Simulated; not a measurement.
Results of a calculation; reference values are marked as such.
All-electron atom: No LIX in [Kr] 4d8.

Level of theory: non-relativistic Kohn-Sham, TPSS, spin-polarised, spherical densities, point nucleus; open shells are filled with parallel spins first (spin-orbit coupling, left out, can overturn this in heavy ions); meta-GGA in the generalised Kohn-Sham scheme; relativity is left out, which matters for an element this heavy (a radial shooting solver on a logarithmic mesh with Libxc functionals).

Energy parts (eV):
| part | energy |
|---|---|
| total | -822778.95 |
| kinetic | 822706.64 |
| electron-nucleus | -1798487.15 |
| Hartree | 163427.86 |
| exchange-correlation | -10426.30 |

Orbitals (lengths in bohr, moments of r in powers of bohr; <r^-3> diverges for s and p1/2; r(max) is where P^2 peaks; r(90%) holds 90 % of the orbital's charge):
orbital  occ.  eigenvalue (eV)  <r^-3>    r(max)      <r^2>  r(90%)
1s down     1        -127654.9       -  0.009839  0.0002930  0.0263
1s up       1        -127654.9       -  0.009839  0.0002930  0.0263
2s up       1        -25179.61       -   0.05307   0.004461  0.0944
2s down     1        -25175.85       -   0.05307   0.004461  0.0944
2p up       3        -24534.08   38830   0.04103   0.003268  0.0837
2p down     3        -24531.29   38840   0.04103   0.003267  0.0837
3s up       1        -8772.774       -    0.1416    0.02575   0.218
3s down     1        -8771.429       -    0.1416    0.02573   0.218
3p up       3        -8463.570    9262    0.1323    0.02333   0.211
3p down     3        -8462.088    9264    0.1323    0.02332   0.211
3d up       5        -7895.593    1696    0.1027    0.01744   0.188
3d down     5        -7892.746    1695    0.1028    0.01744   0.188
4s up       1        -4175.691       -    0.2909    0.09678   0.413
4s down     1        -4168.768       -    0.2909    0.09688   0.414
4p up       3        -4029.476    3077    0.2853    0.09427   0.411
4p down     3        -4022.330    3069    0.2854    0.09439   0.411
4d up       5        -3767.636   546.6    0.2686    0.08689   0.400
4d down     3        -3760.085   546.1    0.2686    0.08700   0.401

The highest occupied level is 4d down at -3760.1 eV. For comparison, the ionisation energy in NIST's Atomic Spectra Database is 3790 eV (theoretical). In exact Kohn-Sham theory the highest level is minus the ionisation energy, but local and semilocal functionals leave it too shallow, through self-interaction and a potential that decays too fast; potentials with the right tail come closer.

Time and hardware: the run behind this took 0.17 s of wall time on one thread (processor not recorded).
